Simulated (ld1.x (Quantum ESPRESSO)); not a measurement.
## Building the PAW potential for gallium (PBEsol, scalar-relativistic).

Ga (Z = 31), PAW, made with ld1.x (Quantum ESPRESSO) 7.5 (PBEsol, scalar-relativistic). Core [Ar], reference 3d10 4s2 4p1. Waves: 4s (bound): rcut 1.55, rcutus 1.70 bohr; 4s channel at 1.95 Ry: rcut 1.55, rcutus 1.70 bohr; 4p (bound): rcut 2.20, rcutus 3.05 bohr; 4p channel at 1.7 Ry: rcut 2.20, rcutus 3.05 bohr; 3d (bound): rcut 1.25, rcutus 1.35 bohr; 3d channel at 2.35 Ry: rcut 1.25, rcutus 1.35 bohr. Local part: all-electron potential smoothed inside 1.85 bohr (lloc = -1). Core correction: a·sin(br)/r model core inside 0.70 bohr. Augmentation charge: PSQ, inside the norm-conserving radii.

All-electron outer shells of the reference configuration (PBEsol, scalar-relativistic, ld1.x):

```csv
shell,level (eV),outermost node (bohr),outermost maximum (bohr)
3s,-147.78,0.27,0.56
3p,-98.68,0.24,0.56
3d,-19.16,–,0.53
4s,-8.96,0.81,1.90
4p,-2.57,0.87,2.53
```

Results:

| Item | Value |
| --- | --- |
| Cutoffs needed | 70 Ry and 110 Ry (the cutoffs (Ry, on a coarse ladder) from which the occupation-weighted sum of valence levels, in a spherical-Bessel basis at the reference potential, stays within 10 and 1 mRy of its value at 400 Ry) |
| Ghost test | no extra level below or beside the all-electron valence levels (s, p, d, f tested) (spherical-Bessel basis up to 400 Ry, 20 bohr box) |
| Configuration tests | 1 of 7 tests not solved or not reliable; not counted: 3d9 4s0 4p0 (solver errors, printed error -1346 eV) |
| Lowest eigenvalue of the overlap operator | 0.14 (d channel) |
| Density cutoff estimated by the generator | 321 Ry |

Generation and tests took about 1.9 s on one core of a shared server CPU.
